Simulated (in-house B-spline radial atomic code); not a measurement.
Ionisation energies along the 71-electron series, configuration [Xe] 4f14 5d3, as differences of self-consistent energies. NIST's values go from ground level to ground level; the uncertainty of those that are theory runs from under 0.1 % in few-electron ions to several per cent in heavy many-electron ones. Computed with an all-electron radial atomic-structure program (B-spline basis): non-relativistic Hartree-Fock, average of the configuration, point nuclei.

This level leaves out relativity, spin-orbit splitting included, which matters for heavy ions.

| ion | configuration after | ionisation energy (eV) | IE/(q+1)² (eV) | -ε less Coulomb ΔSCF (eV) | tabulated value (eV) | tabulated kind | computed minus tabulated (eV) |
| --- | --- | --- | --- | --- | --- | --- | --- |
| Ta2+ | [Xe] 4f14 5d2 | 23.2 | 2.5795 | 0.66599 | 23.1 | tabulated theory | 0.1 |
| W3+ | [Xe] 4f14 5d2 | 37.1 | 2.3214 | 0.64013 | 38.2 | semi-empirical | -1.1 |
| Re4+ | [Xe] 4f14 5d2 | 52.8 | 2.1124 | 0.62905 | 51.9 | tabulated theory | 0.9 |
| Os5+ | [Xe] 4f14 5d2 | 70.1 | 1.9459 | 0.62377 | 70.1 | tabulated theory | 0.0 |
| Ir6+ | [Xe] 4f14 5d2 | 88.8 | 1.8116 | 0.62131 | 89 | tabulated theory | -0.2 |
| Pt7+ | [Xe] 4f14 5d2 | 108.9 | 1.7014 | 0.62043 | 109 | tabulated theory | -0.1 |
| Au8+ | [Xe] 4f14 5d2 | 130.4 | 1.6094 | 0.62058 | 130.1 | tabulated theory | 0.3 |
| Hg9+ | [Xe] 4f14 5d2 | 153.2 | 1.5316 | 0.62146 | 153 | tabulated theory | 0.2 |
| Tl10+ | [Xe] 4f14 5d2 | 177.2 | 1.4649 | 0.62286 | 177 | tabulated theory | 0.2 |
| Pb11+ | [Xe] 4f14 5d2 | 202.6 | 1.407 | 0.62466 | 203 | tabulated theory | -0.4 |
| Bi12+ | [Xe] 4f14 5d2 | 229.2 | 1.3562 | 0.62678 | 229 | tabulated theory | 0.2 |
| Po13+ | [Xe] 4f14 5d2 | 257.0 | 1.3114 | 0.62914 | 257 | tabulated theory | 0.0 |
| At14+ | [Xe] 4f14 5d2 | 286.1 | 1.2715 | 0.6317 | 287 | tabulated theory | -0.9 |
| Rn15+ | [Xe] 4f14 5d2 | 316.3 | 1.2357 | 0.6344 | 317 | tabulated theory | -0.7 |
| Fr16+ | [Xe] 4f14 5d2 | 347.8 | 1.2035 | 0.63723 | 349 | tabulated theory | -1.2 |
| Ra17+ | [Xe] 4f14 5d2 | 380.4 | 1.1742 | 0.64015 | 382 | tabulated theory | -1.6 |
| Ac18+ | [Xe] 4f14 5d2 | 414.3 | 1.1475 | 0.64313 | 416 | tabulated theory | -1.7 |
| Th19+ | [Xe] 4f14 5d2 | 449.2 | 1.1231 | 0.64617 | 451 | tabulated theory | -1.8 |
| Pa20+ | [Xe] 4f14 5d2 | 485.4 | 1.1007 | 0.64924 | 488 | tabulated theory | -2.6 |
| U21+ | [Xe] 4f14 5d2 | 522.7 | 1.08 | 0.65232 | 525 | tabulated theory | -2.3 |

Run times: 40 timed runs behind this needed 0.07 to 0.26 s of wall time each (median 0.12 s), on one thread (processor not recorded).
